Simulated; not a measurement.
The numbers below are computed, except where a source is named.
Task: Rf II, configuration [Rn] 5f13.5 6d1 7s2 7p0.5 (fractional occupations, a model configuration). Code: a radial shooting solver on a logarithmic mesh with Libxc functionals. Model: scalar-relativistic Kohn-Sham, PBE, spin-polarised, spherical densities, point nucleus; open shells are filled with parallel spins first (spin-orbit coupling, left out, can overturn this in heavy ions). Some entries of the table are withheld. Estimate them.

orbital  occ.  eigenvalue (hartree)  <r^2> (bohr^2)
1s up       1             -5818.531       0.0001797
1s down     1             -5818.531       0.0001797
2s up       1             -1143.778        0.002643
2s down     1             -1143.777        0.002643
2p up       3             -897.4917        0.002577
2p down     3             -897.4908        0.002577
3s up       1             -300.0111         0.01705
3s down     1             -300.0077         0.01705
3p up       3             -233.5787         0.01950
3p down     3             -233.5749         0.01950
3d up       5             -187.5030         0.01646
3d down     5             -187.4998         0.01646
4s up       1             -82.13184         0.07682
4s down     1             -82.12918         0.07683
4p up       3             -60.60021         0.09386
4p down     3             -60.59800         0.09386
4d up       5             -43.03735          0.1013
4d down     5             -43.03480          0.1013
4f up       7             -25.74422         0.09406
4f down     7             -25.74053         0.09405
5s up       1             -19.84167          0.3071
5s down     1             -19.83110          0.3070
5p up       3             -12.86439          0.4035
5p down     3             -12.85175          0.4034
5d up       5              -6.72473          0.5361
5d down     5              -6.71087          0.5359
6s up       1              -3.31748           1.430
6s down     1              -3.29941           1.427
6p up       3              -1.66169           2.320
6p down     3              -1.63862           2.310
5f up       7                   (1)           1.031
5f down   6.5                   (2)           1.026
7s up       1              -0.51945             (3)
7s down     1              -0.48915             (4)
6d up       1              -0.42584           6.211
6d down     0              -0.39627           6.242
7p up     0.5                   (5)           18.63
7p down     0                   (6)           19.19

Result: 
(1) 5f up eigenvalue (hartree): -1.12162
(2) 5f down eigenvalue (hartree): -1.10504
(3) 7s up <r^2> (bohr^2): 9.548
(4) 7s down <r^2> (bohr^2): 9.668
(5) 7p up eigenvalue (hartree): -0.27002
(6) 7p down eigenvalue (hartree): -0.24528

The calculation behind this needed 0.42 s of wall time on one thread of Arm Neoverse V2. The host was shared, so the time is rough.
